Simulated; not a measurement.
Values are calculated unless marked as measured or tabulated.
Question: Valence configurations of Db (all share [Rn]). Code: a radial shooting solver on a logarithmic mesh with Libxc functionals. Model: scalar-relativistic Kohn-Sham, PBEsol, spin-polarised, spherical densities, point nucleus; open shells are filled with parallel spins first (spin-orbit coupling, left out, can overturn this in heavy ions). Order these by energy: 5f14 6d3.5 7s1.5; 5f13 6d3 7s2 7p1; 5f14 6d3 7s2; 5f14 6d3 7s0.5 7p1.5; 5f14 6d2 7s2 7p1; 5f13 6d3.5 7s2 7p0.5; 5f14 6d4 7s1; 5f13.5 6d3.5 7s2; 5f14 6d2.5 7s2 7p0.5; 5f14 6d3 7s1.5 7p0.5.

Answer: From the lowest, in eV above it: 5f14 6d3 7s2 0.000; 5f14 6d3.5 7s1.5 0.907; 5f14 6d2.5 7s2 7p0.5 1.176; 5f14 6d4 7s1 1.568; 5f14 6d3 7s1.5 7p0.5 1.989; 5f14 6d2 7s2 7p1 2.612; 5f14 6d3 7s0.5 7p1.5 6.887; 5f13.5 6d3.5 7s2 10.267; 5f13 6d3.5 7s2 7p0.5 23.168; 5f13 6d3 7s2 7p1 25.189. NIST lists [Rn] 5f14 6d3 7s2 as the ground configuration; this level of theory agrees among the configurations tried. The energies are those of spherical high-spin densities, not of single terms.

Time and hardware: 10 timed runs behind this took 0.54 to 0.63 s of wall time each (median 0.56 s), on one thread (processor not recorded).
